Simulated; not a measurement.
Results of a calculation; reference values are marked as such.
Correlation energies from several functionals, in hartree. Species: Bi [Hg] 6p3; Mc [Rn] 5f14 6d10 7s2 7p3; Br7+ [Ar] 3d10; As3+ [Ar] 3d10 4s2. Code: a radial shooting solver on a logarithmic mesh with Libxc functionals. Model: non-relativistic Kohn-Sham, exchange-only B88, spin-polarised, spherical densities, point nucleus. Every spin shell is full or empty, so the densities are truly spherical. Functionals are evaluated on that one density, not self-consistently.

| functional | Bi | Mc | Br7+ | As3+ |
|---|---|---|---|---|
| PW92 | -8.6250 | -12.515 | -2.7932 | -2.8160 |
| Chachiyo | -8.5306 | -12.392 | -2.7572 | -2.7760 |
| PBE | -5.0884 | -7.6150 | -1.4595 | -1.4755 |
| LYP | -4.4747 | -6.3885 | -1.4367 | -1.4964 |
| P86 | -5.7191 | -8.5129 | -1.6671 | -1.6803 |
| PW91 | -5.4574 | -8.1333 | -1.5935 | -1.6076 |
| AM05 | -8.1337 | -11.882 | -2.5849 | -2.5982 |
| SCAN | -5.1205 | -7.6669 | -1.4417 | -1.4886 |

Cost: 4 timed runs behind this took 0.21 to 0.53 s of wall time each, on one thread (processor not recorded).
